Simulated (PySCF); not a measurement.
Constitutional and geometric isomers with formula C2H4BN. All species are isolated molecules in the gas phase. One relaxed conformer stands for each flexible species; it need not be the lowest. Strings in code marks are SMILES. All members: neutral, multiplicity 1. Level: CAM-B3LYP-D3(BJ)/def2-TZVP (PySCF), beside PBE-D3(BJ)/def2-TZVP // CAM-B3LYP-D3(BJ)/def2-TZVP (PySCF) at the same geometries. Delta-SCF ions had no search for a lower state.  The removal energy is E(N − 1 electrons) − E(N electrons) at the parent's geometry.

| species | vertical ionisation energy (Delta-SCF), PBE (eV) | vertical ionisation energy (Delta-SCF), CAM-B3LYP-D3(BJ) (eV) |
|---|---|---|
| `CB=C=N` | 7.60 | 7.76 |
| `[H]/B=C/N=C` (B–C–N–C torsion 180°) | 8.65 | 8.60 |
| `[H]/N=C\B=C` (C–B–C–N torsion 3°) | 9.13 | 9.17 |
| `BC#CN` | 9.24 | 9.27 |
| `NC1=CB1` (H–N–C–C torsion 0°) | 9.39 | 9.44 |
| `BNC#C` (H–B–N–C torsion 0°) | 9.54 | 9.61 |
| `C=CB=N` (C–C–B–N torsion 179°) | 9.73 | withheld |
| `CBC#N` | 11.45 | 12.02 |

**Question.** Fit y = a + b·x, y being the vertical ionisation energy (Delta-SCF) at the first level, to the 7 complete rows by least squares, with x = the PBE value in eV. Give a, b and the rms residual, and predict the withheld value.

**Answer.** Means of the 7 rows: x̄ = 9.2857, ȳ = 9.41 eV. Σ(x − x̄)² = 8.0318 and Σ(x − x̄)(y − ȳ) = 9.0429, so b = 1.126 and a = ȳ − b·x̄ = -1.046 eV. The rms residual is 0.135 eV. At x = 9.73 the line gives 9.91 eV. The run for `C=CB=N` (C–C–B–N torsion 179°) gave 9.97 eV, so the line is off by 0.06 eV, within twice the rms residual.

Codes: PySCF.
